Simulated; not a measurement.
Task: The mean radii <r> (bohr) of the occupied orbitals of an atom or ion are listed with their occupations. Calculated with a radial shooting solver on a logarithmic mesh with Libxc functionals: scalar-relativistic Kohn-Sham, PBE, spin-polarised, spherical densities, finite nucleus; Fermi nuclear charge, rms radius of each element as measured or else 0.836 A^(1/3) + 0.57 fm.

| orbital | occ. | <r> |
|---|---|---|
| 1s up | 1 | 0.01366 |
| 1s down | 1 | 0.01366 |
| 2s up | 1 | 0.05733 |
| 2s down | 1 | 0.05733 |
| 2p up | 3 | 0.05340 |
| 2p down | 3 | 0.05340 |
| 3s up | 1 | 0.1479 |
| 3s down | 1 | 0.1479 |
| 3p up | 3 | 0.1521 |
| 3p down | 3 | 0.1521 |
| 3d up | 5 | 0.1383 |
| 3d down | 5 | 0.1383 |
| 4s up | 1 | 0.3203 |
| 4s down | 1 | 0.3203 |
| 4p up | 3 | 0.3449 |
| 4p down | 3 | 0.3449 |
| 4d up | 5 | 0.3580 |
| 4d down | 5 | 0.3580 |
| 4f up | 7 | 0.3547 |
| 4f down | 7 | 0.3546 |
| 5s up | 1 | 0.6686 |
| 5s down | 1 | 0.6672 |
| 5p up | 3 | 0.7538 |
| 5p down | 3 | 0.7513 |
| 5d up | 5 | 0.8904 |
| 5d down | 5 | 0.8844 |
| 6s up | 1 | 1.479 |
| 6s down | 1 | 1.482 |
| 6p up | 3 | 1.795 |
| 6p down | 1 | 1.826 |
| 5f up | 5 | 1.468 |

Name the element and its charge. Open shells, if any, are filled with parallel spins first.

Result: Z = 92, uranium, charge +3: U3+ in [Hg] 5f5 6p4. The 1s radius gives Z: for a bare nucleus <r> = (2 gamma + 1)/(2Z) with gamma = sqrt(1 - (Z/c)^2), 0.01349 bohr for Z = 92, and screening makes it slightly larger (0.01366 here). The occupations add up to 89, and the charge is Z minus that.

The run behind this took 0.43 s on one thread (processor not recorded).
